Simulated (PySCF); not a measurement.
Ga(H)(OH)(OMe) (CH5GaO2), SMILES C[O][GaH][OH]. Heavy atoms are numbered as in [GaH:1]([OH:3])[O:5][CH3:6]. Hydrogens are named by the atom that carries them.

Geometry: PBE-D3(BJ)/def2-SVP. The structure was generated by enumeration; whether it is a known compound was not checked. Other conformers were not sampled.

All values below come from PBE/def2-TZVP run with PySCF.

ESP charges are fitted to the potential on shells at 1.4 to 2.0 van der Waals radii. Atomic charges (e), one atom of each kind:

```csv
atom,Löwdin,ESP fit,IAO,Mulliken,meta-Löwdin
Ga1 (GaH),0.16,0.74,0.86,0.43,0.73
H on Ga1,-0.08,-0.16,-0.12,-0.03,-0.05
O3 (OH),-0.20,-0.65,-0.73,-0.51,-0.68
H on O3,0.17,0.35,0.35,0.30,0.34
O5,0.01,-0.45,-0.56,-0.33,-0.53
C6 (CH3),-0.39,0.02,-0.21,-0.22,-0.13
H on C6,0.11,0.05,0.14,0.11,0.11
```
